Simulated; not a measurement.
Reactions of `[NH2][GaH][CH2][SiH3]`.

Gas-phase electronic energies from the program, PBE0-D4/def2-TZVP geometries. CBS: MP2 limit from def2 TZ/QZ plus the TZ coupled-cluster correction, frozen cores. This one scheme is used for every species. Functionals use def2-TZVPP. B3LYP here is the variant with VWN-RPA as its local correlation; programs differ in this. Open shells (•) are unrestricted, without spin–orbit coupling. For Ga, Se outer-core shells are correlated without core-valence functions, which leaves a few kJ/mol of doubt a bond. Scalar relativity is left out up to krypton. One conformer a species, not always the lowest.

```csv
reaction,PBE0-D4 (eV),B3LYP-D4 (eV)
`[NH2][GaH][CH2][SiH3]` + `NC[SeH]` → `NC[Se][SiH3]` + `[CH3][GaH][NH2]`,-0.66,-0.64
`[NH2][GaH][CH2][SiH3]` + H₂S → `[SiH3][CH2][GaH][SH]` + NH₃,-0.61,-0.56
`[NH2][GaH][CH2][SiH3]` + `O[SiH2]O` → `[NH2][GaH][O][SiH2]O` + `C[SiH3]`,-0.80,-0.90
`[NH2][GaH][CH2][SiH3]` + `O[SiH2][SiH](Cl)Cl` → `[NH2][GaH][SiH2]O` + `[SiH3]C[SiH](Cl)Cl`,-0.29,-0.30
`[NH2][GaH][CH2][SiH3]` + `O=C[SiH2]O[SiH3]` → `[NH2][GaH][SiH2]C=O` + `[SiH3]CO[SiH3]`,1.93,2.00
`[NH2][GaH][CH2][SiH3]` + `C#CS` → `C#CS[SiH3]` + `[CH3][GaH][NH2]`,-0.54,-0.54
`[NH2][GaH][CH2][SiH3]` + `O=C[SiH](F)[SiH3]` → `O=C[SiH]([SiH3])[SiH3]` + `[NH2][GaH][CH2]F`,2.24,2.33
`[NH2][GaH][CH2][SiH3]` → `[CH2][SiH3]`• + `[NH2][GaH]`•,3.42,3.32
`[NH2][GaH][CH2][SiH3]` + `OC([SiH3])[SiH2]Cl` → `[OH][GaH][CH2][SiH3]` + `NC([SiH3])[SiH2]Cl`,-0.39,-0.38
`[NH2][GaH][CH2][SiH3]` + `[F][GaH][SH]` → `[SiH3][CH2][GaH2]` + `[NH2][Ga]([F])[SH]`,0.21,0.23
```

Give the CCSD(T)/CBS values in the same order. (Estimate.)

The program gave: -0.63, -0.53, -0.81, -0.28, 2.18, -0.52, 2.50, 3.68, -0.37, 0.22 eV.

Largest T1 diagnostic: 0.016, for `[NH2][GaH][SiH2]C=O`.

Wall times of runs on species here (3 to 13 atoms): PBE0-D4/def2-TZVPP single point (29 runs), 0.25 to 6 s each; PBE0-D4/def2-TZVP vibrational analysis (18 runs), 2.9 s to 4 min each. They ran on 2 to 4 threads of various AMD EPYC, Arm Neoverse and Intel Xeon processors (where recorded). Some hosts were shared, so the times are rough. The program was a development build.
